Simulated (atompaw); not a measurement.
## zirconium: PAW (atompaw) pseudisation with PBE, scalar-relativistic reference atom.

Input for atompaw 4.2.0.5:

```
Zr 40
GGA-PBE scalarrelativistic loggrid 1500 logderivrange -6 5 276
5 5 4 0 0 0
5 0 1
5 1 0
4 2 2
0 0 0
c
c
c
v
v
c
c
v
v
c
v
3
3.00 2.70 2.50 1.65
n
n
y
1.9
n
y
0.25
y
2.1
n
custom polynom gramschmidtortho sinc
bessel
1.75
3.00
1.55
2.60
3.00
3.00
3.00
2.65
PWSCFOUT
UPFDX 0.0125d0 UPFXMIN -7.d0 UPFZMESH 40.d0
END
```

Command:

```bash
atompaw < Zr.input > Zr.log
```

Resulting log (summary file):

```
Completed calculations for Zr (AE)

 Exchange-correlation type: GGA, Perdew-Burke-Ernzerhof

 Radial integration grid is logarithmic
 r0 =   2.1400192E-04 h =   8.5600766E-03   n =      1500 rmax =   8.0000000E+01

 Scalar relativistic calculation

 AEatom converged in  29 iterations
   nz     =  40.00
   delta  =       2.505204969478E-15

 All Electron Orbital energies:
  n  l      occupancy      energy
  1  0      2.0000000E+00 -1.3106194E+03
  2  0      2.0000000E+00 -1.8202111E+02
  3  0      2.0000000E+00 -3.0241344E+01
  4  0      2.0000000E+00 -4.4966240E+00
  5  0      1.0000000E+00 -7.3092797E-01
  2  1      6.0000000E+00 -1.6236868E+02
  3  1      6.0000000E+00 -2.3838614E+01
  4  1      6.0000000E+00 -2.8768446E+00
  5  1      0.0000000E+00 -4.6021914E-01
  3  2      1.0000000E+01 -1.3331626E+01
  4  2      2.0000000E+00 -7.3370072E-01

 Total energy
   Total                    :    -7196.53744667752562

 ---
 Completed calculations for Zr (SC)

 Exchange-correlation type: GGA, Perdew-Burke-Ernzerhof

 Radial integration grid is logarithmic
 r0 =   2.1400192E-04 h =   8.5600766E-03   n =      1500 rmax =   8.0000000E+01

 Scalar relativistic calculation

 SCatom converged in   3 iterations
   nz     =  40.00
   delta  =       6.482439110979E-17

 Valence Electron Orbital energies:
  n  l      occupancy      energy
   4  0      2.0000000E+00 -4.4966240E+00
   5  0      1.0000000E+00 -7.3092797E-01
   4  1      6.0000000E+00 -2.8768446E+00
   5  1      0.0000000E+00 -4.6021914E-01
   4  2      2.0000000E+00 -7.3370072E-01

 Total energy
   Total                    :    -7196.53744668013678
   Valence                  :     -306.14904618159539

 PAW parameters:
       lmax =            3
         rc =    3.0145451773161365
        irc =         1117
   rc_shape =    2.7202406913299546
    rc_vloc =    2.5185249065646618
    rc_core =    1.6556361887142532
   Vloc: truncated form - Vps(r)=A.sin(qr)/r for r<rc
   Projector type: polynomial pseudization + Gram-Schmidt ortho.
   Sinc^2 compensation charge shape zeroed at   2.7202E+00

 Number of basis functions     8
 No.   n  nodes  l      Energy         Cp coeff         Occ
  1    4    3    0   -0.4496624E+01  0.1000000E+01  0.2000000E+01
  2    5    4    0   -0.7309280E+00  0.7436090E+00  0.1000000E+01
  3    4    2    1   -0.2876845E+01  0.1000000E+01  0.6000000E+01
  4    5    3    1   -0.4602191E+00 -0.4095564E+02  0.0000000E+00
  5    4    1    2   -0.7337007E+00  0.1000000E+01  0.2000000E+01
  6  999    2    2    0.1900000E+01  0.4587457E-01  0.0000000E+00
  7  999    0    3    0.2500000E+00  0.1000000E+01  0.0000000E+00
  8  999    1    3    0.2100000E+01  0.2436176E+00  0.0000000E+00

 Eigenvalues of overlap operator (in the basis of projectors):
    1        2.73143904E-02
    2        3.49145578E-01
    3        5.69034876E-01
    4        8.82217017E-01
    5        4.76482740E+00
    6        1.36721260E+01
    7        1.56160426E+01
    8        2.20202574E+04

 Orbital leakage outside PAW augmentation regions
   orb  is_core?  %out_of_sphere
   1 0    T           0.00
   2 0    T           0.00
   3 0    T           0.00
   4 0    F           0.13
   5 0    F          61.14
   2 1    T          -0.00
   3 1    T           0.00
   4 1    F           0.68
   5 1    F          81.72
   3 2    T           0.00
   4 2    F          16.64

 Summary of PAW energies
   Total valence energy     :   -306.14904641526067
   Smooth energy            :     24.64159708213193
   One center               :   -330.79064349739258
   Smooth kinetic           :     28.14377295884153
   Vloc energy              :      7.09708416086725
   Smooth exch-corr         :    -12.49116353858863
   One-center xc            :   -214.97813467844873
```

The run took about 5.1 s on one core of a shared server CPU.
